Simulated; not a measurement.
Results at the PBE0-D4/def2-TZVP geometry: LUMO energy (PBE0/def2-TZVPP) -1.14 eV; size of the dipole moment (B3LYP/def2-TZVPP) 2.63 D; size of the dipole moment (PBE/def2-TZVPP) 2.51 D.

Each molecule was computed in one conformer, which needn't be the lowest.

Question: Which molecule gave them?
A. `B[Si](O)([SiH3])Cl`
B. `F[C@H]1C[C@@H]1[GeH3]`
C. `CC([SiH3])BF`
D. `FC1BS1`

Answer: A. The others give `FC1BS1`: -1.74, 1.39, 1.23; `CC([SiH3])BF`: -0.79, 1.45, 1.41; `F[C@H]1C[C@@H]1[GeH3]`: 0.87, 1.24, 1.10.

B3LYP here is the variant with VWN-RPA as its local correlation; programs differ in this.

Wall-clock times of runs on species here: PBE0-D4/def2-TZVP vibrational analysis (2 runs), 59 s to 2.5 min each. They ran on 2 to 4 threads of Arm Neoverse V1 or Intel Xeon 6975P-C. Shared hosts; development build.
